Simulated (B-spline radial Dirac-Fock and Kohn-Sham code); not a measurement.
# The Np-like isoelectronic sequence (93 electrons), Z = 93 to 103

These are calculated numbers from a radial atomic solver; the model is ΔSCF Dirac-Fock with Breit, self-energy and vacuum polarisation, finite nucleus, configuration average. Binding energies in eV, tabulated ground configurations. No correlation.

```csv
ion,configuration,3s,4p3/2,5d5/2,6p3/2,outermost level,NIST ionisation energy
Np,[Rn] 5f4 6d1 7s2,5754.1,1097.8,109.9,25.53,4.50 (6d),–
Pu⁺,[Rn] 5f6 7s1,5950.1,1139.9,117.7,30.14,10.65 (7s),11.5 ± 0.4
Am²⁺,[Rn] 5f7,?,?,?,?,?,?
Cm³⁺,[Rn] 5f7,6379.8,1247.8,152.7,51.56,35.05 (5f),37.7 ± 0.4
Bk⁴⁺,[Rn] 5f7,6609.2,1309.5,176.2,66.31,52.86 (5f),56 ± 1.9
Cf⁵⁺,[Rn] 5f7,6845.7,1373.7,201.4,82.25,72.41 (5f),75 ± 2
Es⁶⁺,[Rn] 5f7,7089.7,1440.3,228.3,99.30,93.55 (5f),97 ± 2
Fm⁷⁺,[Rn] 5f7,7340.9,1509.3,256.5,117.4,116.2 (5f),120 ± 2.1
Md⁸⁺,[Rn] 5f7,7599.8,1580.4,286.2,136.5,136.5 (6p3/2),–
No⁹⁺,[Rn] 5f7,7866.4,1653.8,317.3,156.6,156.6 (6p3/2),–
Lr¹⁰⁺,[Rn] 5f7,8140.6,1729.3,349.6,177.7,177.7 (6p3/2),–
```

Question: Fill in the row of Am²⁺.

Answer: 3s 6157.7, 4p3/2 1189.0, 5d5/2 131.1, 6p3/2 38.16, outermost 19.20 (5f), NIST 21.7 ± 0.4 eV.

NIST's values are for the lowest levels; a dash marks a value that is missing or belongs to another shell. Their kind here: measured, semi-empirical, theoretical. Where a p, d or f shell is open in either ion the computed value averages over both j values and all terms, while the table refers to the lowest levels; that difference holds spin-orbit splitting (largest in heavy or highly charged ions), term energies where several electrons share open shells, and correlation, and it can reach 10 % or more.
